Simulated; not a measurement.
Results at the PBE0-D4/def2-TZVP geometry: size of the dipole moment (B3LYP/def2-TZVPP) 1.64 D; HOMO energy (PBE/def2-TZVPP) -5.59 eV; HOMO–LUMO gap (PBE0/def2-TZVPP) 4.75 eV.

Each molecule was computed in one conformer, which needn't be the lowest.

Problem. Which molecule gave them?
A. `C[CH2][GeH]([GaH2])[O]C`
B. `F[C@H]1[CH2][Ge@@H]1[F]`
C. `C=[N][SnH2][CH3]`
D. `BN[CH]1[CH2][AlH]1`

Solution. A. The others give `C=[N][SnH2][CH3]`: 1.34, -5.31, 6.19; `F[C@H]1[CH2][Ge@@H]1[F]`: 1.26, -5.83, 6.79; `BN[CH]1[CH2][AlH]1`: 0.97, -4.68, 4.88.

B3LYP here is the variant with VWN-RPA as its local correlation; programs differ in this.

Wall time of a run on species here: PBE0-D4/def2-TZVP vibrational analysis, 2.4 min. It ran on 4 threads (processor not recorded). Development build of the program.
